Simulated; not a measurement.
Gas-phase electronic energies from the program, PBE0-D4/def2-TZVP geometries. CBS: MP2 limit from def2 TZ/QZ plus the TZ coupled-cluster correction, frozen cores. This one scheme is used for every species. DFT in def2-TZVPP. HSE06 is defined as in plane-wave codes. Elements past krypton have def2 core potentials. For In, Se outer-core shells are correlated without core-valence functions, which leaves a few kJ/mol of doubt a bond. Scalar relativity is left out up to krypton. Each species was taken in one conformer, which may not be the lowest.

Consider the substitution at a C–C bond: acetonitrile + `[F][In]([F])[SeH]` → `C[Se][In]([F])[F]` + `C#N`.

(1) Is it downhill or uphill in electronic energy at CCSD(T)/CBS, and by how much? (Best estimate.)

(2) What do these levels give: LDA (SPW92), BHLYP-D4, ωB97M-V, HSE06, MP2/def2-TZVPP, MP2/CBS(def2)? (An estimate is asked.)

Largest T1 diagnostic among the species: 0.015.

## Answers

(1) The program gave: Uphill: ΔE = +0.42 eV.

(2) Computed: LDA (SPW92) 0.62, BHLYP-D4 0.52, ωB97M-V 0.49, HSE06 0.56, MP2/def2-TZVPP 0.43, MP2/CBS(def2) 0.41 eV.

In def2-TZVPP, CCSD(T) changes the Hartree–Fock value by −0.15 eV (the triples alone add −0.03 eV) and MP2 changes it by −0.17 eV. From BLYP to BHLYP (50 % exact exchange), in def2-TZVPP and without D4, ΔE moves by +0.07 eV. Leaving LDA and LC-ωPBE aside and taking each functional with its dispersion term where it has one, the values, not all of them listed here, spread over 0.13 eV, from BLYP-D4 to B97M-V. LDA lies +0.09 eV from PBE without D4.

Wall times of runs on species here (3 to 8 atoms): BLYP-D4/def2-TZVPP single point (4 runs), 0.3 to 2.1 s each; LC-wPBE/def2-TZVPP single point (3 runs), 0.6 to 2.6 s each; B97M-V/def2-TZVPP single point (4 runs), 0.85 to 9.5 s each; PBE0-D4/def2-TZVP vibrational analysis (4 runs), 3.6 s to 2.2 min each. They ran on 2 to 4 threads of various AMD EPYC, Arm Neoverse and Intel Xeon processors (where recorded). Some hosts were shared with other jobs. The program was a development build.
